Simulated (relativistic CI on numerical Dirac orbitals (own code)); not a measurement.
**Electric-dipole lines of Db62+**

Method of calculation: Dirac-Coulomb-Breit CI, orbitals from a KLI potential per configuration, model QED, unscaled Slater integrals (own radial code, finite nucleus).

CI space (outside the closed core [Ar] 3d10): 4s2 4p6 4d7, 4s2 4p6 4d6 4f, 4s2 4p5 4d8, 4s2 4p5 4d7 4f, 4s 4p6 4d8, 4s 4p6 4d7 4f, 4s2 4p6 4d6 5s, 4s2 4p6 4d5 4f 5s, 4s2 4p6 4d6 5p, 4s2 4p5 4d7 5s, 4s2 4p6 4d6 5f, 4s2 4p6 4d5 5s 5p, 4p6 4d8 4f, 4s2 4p6 4d6 6s, 4s 4p6 4d7 5s, 4p6 4d9, 4p5 4d10, 4p5 4d9 4f, 4s2 4p6 4d5 5s2, 4s2 4p6 4d4 4f 5s2, 4s2 4p5 4d5 4f 5s2, 4s 4p6 4d5 4f 5s2, 4p6 4d8 5s, 4p5 4d9 5s, 4p5 4d8 4f 5s, 4p6 4d7 5s2, 4p6 4d6 4f 5s2, 4p5 4d8 5s2, 4p5 4d7 4f 5s2. Double excitations out of closed p, d and f shells are left out; levels of such configurations are missing from the list, as are those of other unlisted configurations, and high levels can miss mixing partners.

```csv
λ vac (nm),Lower,Upper,A (s⁻¹),gf,Branching (%)
2.3783,4s2 4p6 4d7 4F_9/2 [1],4s2 4p6 4d6 4f 2F°_7/2 [169],2.68e+12,1.82e+00,24.3
2.4080,4s2 4p6 4d7 4F_9/2 [1],4s2 4p6 4d6 4f 2F°_7/2 [155],4.18e+12,2.91e+00,87.3
2.4146,4s2 4p6 4d7 2D_5/2 [3],4s2 4p6 4d6 4f 2P°_3/2 [179],9.73e+12,3.40e+00,79.5
2.4204,4s2 4p6 4d7 4F_9/2 [1],4s2 4p6 4d6 4f 4D°_7/2 [151],4.61e+12,3.24e+00,88.1
2.4230,4s2 4p6 4d7 2D_5/2 [3],4s2 4p6 4d6 4f 2F°_5/2 [177],6.42e+12,3.39e+00,91.2
2.4343,4s2 4p6 4d7 4F_9/2 [1],4s2 4p6 4d6 4f 4F°_9/2 [146],9.01e+12,8.01e+00,99.1
2.4401,4s2 4p6 4d7 2P_3/2 [2],4s2 4p6 4d6 4f 2P°_3/2 [160],8.11e+12,2.90e+00,86.3
2.4420,4s2 4p6 4d7 4F_9/2 [5],4s2 4p6 4d6 4f 2G°_9/2 [301],3.41e+12,3.05e+00,43.8
2.4470,4s2 4p6 4d7 4F_9/2 [5],4s2 4p6 4d6 4f 2G°_7/2 [297],5.51e+12,3.95e+00,58.0
2.4482,4s2 4p6 4d7 2D_5/2 [3],4s2 4p6 4d6 4f 2F°_7/2 [169],8.34e+12,5.99e+00,75.5
2.4550,4s2 4p6 4d7 2P_3/2 [2],4s2 4p6 4d6 4f 2D°_5/2 [154],6.91e+12,3.75e+00,90.5
2.4550,4s2 4p6 4d7 2D_3/2 [12],4s2 4p6 4d6 4f 2F°_5/2 [339],8.08e+12,4.38e+00,87.8
2.4612,4s2 4p6 4d7 4F_9/2 [1],4s2 4p6 4d6 4f 4G°_11/2 [136],8.68e+12,9.46e+00,99.7
2.4652,4s2 4p6 4d7 4F_7/2 [4],4s2 4p6 4d6 4f 4G°_9/2 [280],4.40e+12,4.01e+00,80.6
2.4669,4s2 4p6 4d7 2F_7/2 [10],4s2 4p6 4d6 4f 2G°_9/2 [314],7.07e+12,6.45e+00,72.1
2.4713,4s2 4p6 4d7 2H_11/2 [9],4s2 4p6 4d6 4f 2H°_11/2 [299],6.81e+12,7.48e+00,79.2
2.4715,4s2 4p6 4d7 2H_11/2 [9],4s2 4p6 4d6 4f 2I°_13/2 [298],8.76e+12,1.12e+01,100.0
2.4903,4s2 4p6 4d7 4F_9/2 [5],4s2 4p6 4d6 4f 2H°_11/2 [276],5.22e+12,5.83e+00,85.2
2.4936,4s2 4p6 4d7 2H_9/2 [15],4s2 4p6 4d6 4f 2I°_11/2 [375],7.29e+12,8.15e+00,100.0
2.4946,4s2 4p6 4d7 2G_7/2 [17],4s2 4p6 4d6 4f 2H°_9/2 [376],6.41e+12,5.98e+00,82.1
```

Terms are leading LS components. Brackets give the number of a level in order of energy, since labels repeat. The list gives strong lines, with weight on those to low levels, without lines whose two gauges differ by over a factor of 2.5, among the lowest 400 of 10512 levels, so that lines to higher ones, which can be the strongest, are missing. Levels whose partners in the same complex of configurations lie outside the list can be far off, and so can their lines. Rates are taken at the computed energies, electric ones in the length gauge.

At this charge energies of transitions that change n are usually good to better than 1 %, and those within a shell (Δn = 0) to a few per cent.

LS names give the leading component of a level, which can be under half, so a name can repeat, a term be missing and a line seem to break the LS rules.

Time and hardware: the run behind this took 12 s of wall time on one thread of Arm Neoverse V2. The host was shared, so the time is rough.
